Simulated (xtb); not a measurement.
CsI, singlet, at a GFN2-xTB geometry (such geometries of metal compounds can be far from the true shape).

Here is a job for xtb.
```
$ xtb mol.xyz --gfn 1 --alpb thf --json

# file mol.xyz
2

Cs    -0.00000000    -0.00000000    -1.63951291
I      0.00000000     0.00000000     1.70138132
```

**Question.** What does this run give for the HOMO-LUMO gap, partial charges in atom order, dipole moment, total energy?

**Answer.** 
```yaml
HOMO-LUMO gap: 1.40 eV
partial_charges_in_atom_order: Cs1 0.41, I2 -0.41
dipole_moment: 9.54 D
total_energy: -4.269516 Ha
```
